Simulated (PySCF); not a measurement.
## Which determinant of AtSe⁺ lies lowest?

Unrestricted PBE0; At cc-pVDZ-PP with ECP60, Se cc-pVDZ-PP with ECP10; scalar-relativistic core potentials (PySCF 2.14). Outer shells of the fragments: At+ 5d10 6s2 6p4; Se 3d10 4s2 4p4.

Followed along the bond (rough minima from three points):

```csv
2Ms+1,unpaired,⟨S²⟩ at the start,R at minimum (Å),Te (eV)
3,π ↑↑,2.01,2.47,0.00
1,π ↑↓,1.01,2.47,0.26
1,none,0.46,2.49,1.04
5,"σ ↑, π ↑↑↑",6.00,none in the scan,≤ 2.04
```

Solutions found at the starting distance of 2.640 Å, counted from the lowest of them; the search is not exhaustive and high or unbound solutions are not listed, so other states can lie among these:

```tsv
2Ms+1	unpaired	term	E (eV)	⟨S²⟩	⟨Lz²⟩	μ (D)
3	π ↑↑	³Σ⁻	0.00	2.01	0.00	1.98
1	π ↑↓	mixed	0.27	1.01	2.01	1.71
1	none	mixed	0.99	0.46	2.00	0.69
3	π ↑↑	mixed	1.67	2.00	2.01	-0.24
5	σ ↑, π ↑↑↑	⁵Π	2.44	6.00	1.00	1.75
3	σ ↑, π ↑	mixed	2.44	2.52	1.60	1.61
1	σ ↓, π ↑	mixed	2.47	1.65	1.03	1.82
3	σ ↑, π ↑↑↓	mixed	3.11	3.01	3.01	1.56
3	σ ↓, π ↑↑↑	mixed	3.13	3.01	1.00	1.62
3	σ ↑, π ↑	³Π	3.48	2.00	1.00	1.26
1	σ ↓, π ↑	mixed	3.72	1.01	1.00	1.25
5	σ ↑↑, π ↑↑	⁵Σ⁻	3.89	6.00	0.00	2.45
1	σ ↓↓, π ↑↑	mixed	4.82	2.01	0.00	2.23
5	σ ↑↑, π ↑↑	mixed	5.68	6.00	2.01	-1.28
```

A term symbol is given only where ⟨S²⟩ and ⟨Lz²⟩ are close to those of a pure state; real π, δ and φ orbitals otherwise mix terms. A positive dipole points towards Se; it is taken about the centre of mass and depends on that origin.

These are scalar-relativistic numbers at best; spin–orbit coupling would shift them, the dissociation energy most. Counting both spins, an empty level lies below a filled one in some of these solutions, because spin and occupation are held.

The PySCF run behind this (2 atoms in its input) needed 13 s of wall time on one thread (processor not recorded).
